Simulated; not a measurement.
`NC(N)(N)[SiH3]` + `OCO` → `OCO[SiH3]` + `NC(N)N`  (ligand exchange at the Si–C bond)

Isolated molecules relaxed with PBE0-D4/def2-TZVP; ΔE leaves out vibrations. CBS: MP2 limit from def2 TZ/QZ plus the TZ coupled-cluster correction, frozen cores. This one scheme is used for every species. DFT in def2-TZVPP. B3LYP here is the variant with VWN-RPA as its local correlation; programs differ in this. Each species was taken in one conformer, which may not be the lowest.

`NC(N)(N)[SiH3]`:

Cartesian coordinates in Å:
```
N -0.007 1.499 -0.672
C -0.282 0.228 -0.044
N -1.308 -0.406 -0.860
N -0.858 0.387 1.295
Si 1.331 -0.811 -0.028
H -0.850 2.066 -0.608
H 0.727 1.993 -0.179
H -1.039 -0.344 -1.834
H -1.431 -1.384 -0.626
H -1.392 -0.430 1.567
H -0.140 0.535 1.994
H 1.871 -1.035 -1.396
H 0.992 -2.130 0.577
H 2.385 -0.168 0.812
```

`OCO`:

```xyz
7

O    -0.263    1.004    0.639
C    -0.176    0.041   -0.369
O     0.572   -1.076    0.009
H    -0.710    0.604    1.392
H     0.267    0.560   -1.225
H    -1.159   -0.352   -0.647
H     1.468   -0.782    0.200
```

`OCO[SiH3]`:

Z-matrix (Å, degrees):
```
C
O 1 1.405
O 1 1.381 2 110.1
H 1 1.095 2 110.7 3 -117.0
H 1 1.101 2 108.9 3 122.7
Si 2 1.645 1 124.2 3 174.7
H 3 0.962 1 108.3 2 61.2
H 6 1.490 2 110.9 1 60.8
H 6 1.480 2 106.4 1 -179.3
H 6 1.489 2 110.7 1 -59.2
```

`NC(N)N`:

Cartesian coordinates in Å:
```
N 1.287 0.488 -0.182
C 0.096 -0.070 0.428
N -1.018 0.858 0.393
N -0.253 -1.358 -0.138
H 1.141 0.610 -1.179
H 1.474 1.404 0.210
H 0.331 -0.241 1.485
H -1.841 0.419 0.790
H -1.239 1.099 -0.568
H 0.560 -1.964 -0.133
H -0.540 -1.246 -1.105
```

```csv
level,ΔE (kcal/mol),difference from CCSD(T)/CBS
r2SCAN-D4,-25.0,0.5
B3LYP-D4,-25.7,-0.2
ωB97X-V,-25.9,-0.4
ωB97M-V,-25.4,0.1
B2PLYP,-27.4,-1.9
PBE,-22.6,2.9
r2SCAN,-25.3,0.2
HF/def2-TZVPP,-33.9,-8.4
SCS-MP2/def2-TZVPP,-27.6,-2.1
CCSD/def2-TZVPP,-27.2,-1.7
CCSD(T)/def2-TZVPP,-25.9,-0.4
HF/def2-QZVPP,-34.2,-8.7
SCS-MP2/def2-QZVPP,-27.4,-1.9
HF/CBS(def2),-34.2,-8.7
MP2/CBS(def2),-25.7,-0.2
CCSD/CBS(def2),-26.7,-1.2
CCSD(T)/CBS,-25.5,0
```

Largest T1 diagnostic among the species: 0.011.

In def2-TZVPP, CCSD(T) changes the Hartree–Fock value by +7.9 kcal/mol (the triples alone add +1.3 kcal/mol) and MP2 changes it by +7.7 kcal/mol. From PBE to PBE0 (25 % exact exchange), in def2-TZVPP and without D4, ΔE moves by −2.0 kcal/mol.

CCSD(T)/CBS has its own doubt, a few kJ/mol and more with outer-core shells, so smaller differences from it don't rank the levels.

Wall-clock times of runs on species here (7 to 14 atoms): PBE0-D4/def2-TZVPP single point (4 runs), 1 to 5.5 s each on 2 to 4 threads; B3LYP-D4/def2-TZVPP single point (4 runs), 1.3 to 7 s each on 2 to 4 threads; wB97X-V/def2-TZVPP single point (4 runs), 2.7 to 10 s each on 2 to 4 threads; wB97M-V/def2-TZVPP single point (4 runs), 3.4 to 14 s each on 2 to 4 threads; MP2/def2-QZVPP single point (3 runs), 23 to 39 s each on 2 to 4 threads; PBE0-D4/def2-TZVP vibrational analysis (2 runs), 1.9 to 2.4 min each on 2 threads. They ran on various AMD EPYC, Arm Neoverse and Intel Xeon processors. The hosts were shared, so the times are rough. The program was a development build.
